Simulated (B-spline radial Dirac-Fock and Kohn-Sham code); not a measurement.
## Po¹⁹⁺: scattering cross sections and density moments

System: Po¹⁹⁺, [Kr] 4d10 4f14 5s2 5p3.

Input of the calculation (task.json; shells as n, l, electrons):

```json
{"items": [{
  "Z": 84,
  "q": 19,
  "cfg": [[1, 0, 2], [2, 0, 2], [2, 1, 6], [3, 0, 2], [3, 1, 6], [3, 2, 10], [4, 0, 2], [4, 1, 6], [4, 2, 10], [4, 3, 14], [5, 0, 2], [5, 1, 3]],
  "A": 209,
  "rrms": 5.5628,
  "do": ["scatter"],
  "s": [0.0, 0.05, 0.1, 0.15, 0.2, 0.25, 0.3, 0.35, 0.4, 0.45, 0.5, 0.6, 0.7, 0.8, 0.9, 1.0, 1.1, 1.2, 1.4, 1.6, 1.8, 2.0, 2.5, 3.0, 3.5, 4.0, 5.0, 6.0],
  "pz": [0, 0.1, 0.14, 0.19, 0.26, 0.36, 0.5, 0.69, 0.95, 1.3, 1.8, 2.5, 3.4, 4.7, 6.5, 9.0, 12.0, 17.0, 24.0, 32.0, 45.0],
  "hv_scatter": [2000, 5000, 10000, 30000, 50000, 100000, 500000, 1000000]
}]}
```

Launch: `python xray_run.py task.json out`

Model: relativistic Hartree-Fock (Dirac-Fock) wave functions, averaged over the configuration. Program: a radial atomic solver.

```
Sum of ⟨r⟩                          : 20.39 bohr
Sum of ⟨r²⟩                         : 10.23 bohr²
Sum of ⟨1/r⟩                        : 655.67 per bohr
Langevin diamagnetic susceptibility : -8.10 × 10⁻⁶ cm³/mol
Lamb shielding (α²/3)Σ⟨1/r⟩         : 11640 ppm
```

Coherent scattering is the Thomson cross section weighted by f₀², without anomalous dispersion; incoherent scattering is Klein-Nishina weighted by S. The Lamb formula is the non-relativistic shielding expression. Electron correlation is left out. A dash stands where the photon energy is too low for the approximation behind that column; near and below the binding energies the other columns are rough too.

| hν (keV) | coherent (b) | incoherent (b) | incoherent per electron (b) |
| --- | --- | --- | --- |
| 2 | 2728 | – | – |
| 5 | 2369 | 2.826 | 0.0435 |
| 10 | 1642 | 7.195 | 0.111 |
| 30 | 481.9 | 18.25 | 0.281 |
| 50 | 232.1 | 22.96 | 0.353 |
| 100 | 76.08 | 25.58 | 0.394 |
| 500 | 4.140 | 18.18 | 0.280 |
| 1000 | 1.086 | 13.54 | 0.208 |

Incoherent scattering overtakes coherent scattering between 100 and 500 keV.
